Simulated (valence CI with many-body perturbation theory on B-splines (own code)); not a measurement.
Questions on Hs XXXVII

Method: relativistic CI+MBPT: four valence electrons over a frozen Dirac-Fock core [Xe] 4f14, radial functions for each j: 7 s, 7 p, 8 d, 6 f, 4 g, 1 h, with the one-electron correlation potential Σ1 (screened to all orders), the two-electron term Σ2, the three-electron term Σ3, Breit, model QED; selected single and double excitations, second order for the rest, scaled by the run's own slope (own B-spline code, finite nucleus).

The last digits are not significant, and no measured levels were compared; by estimate large intervals hold to a few tenths of a per cent, small ones and those within an open d or f shell to about a per cent. Only levels of the ground parity were solved; by the run's estimate the other parity begins above the list, which can be wrong where configurations are misplaced.

Levels are named by their leading jj configuration (3d3/2^4 stands for four electrons in 3d with j = 3/2), which in mixed levels can hold well under half, so a name can repeat and another be missing.

Rates and lifetimes use the calculated energies. Strong lines usually hold to 10 to 20 %, long lifetimes can be off by a factor of two.

Question: What is the ground level?

Answer: (5d3/2^4) J=0, composition 61 % 5d4 3P + 24 % 5d4 5D + 15 % 5d4 1S.

Question: What is the ionisation energy?

Answer: 1255.1 eV; NIST lists 1253 ± 5 eV (theoretical).

Question: Name the longest-lived excited levels whose lifetime is computed, and their main decay.

Answer: (5d3/2^3 5d5/2) J=3 at 34.57 eV lives 45.3 ms, mostly by M1 to (5d3/2^3 5d5/2) J=4. The lifetime of (5d3/2^3 5d5/2) J=4 is too uncertain to give, and may be longer.

Question: How well does LS coupling describe the low levels?

Answer: Among the lowest 20 levels the leading LS term, summed over configurations, holds 49 % on average. For single configurations the figures are 49 % in LS and 99 % in jj coupling. Terms mix most in the J = 2 level at 33.67 eV, where the leading one holds 26 %.

Run time: the run behind this took 92 s on one thread of AMD EPYC 7R43 (Zen 3). The host was shared, so the time is rough.
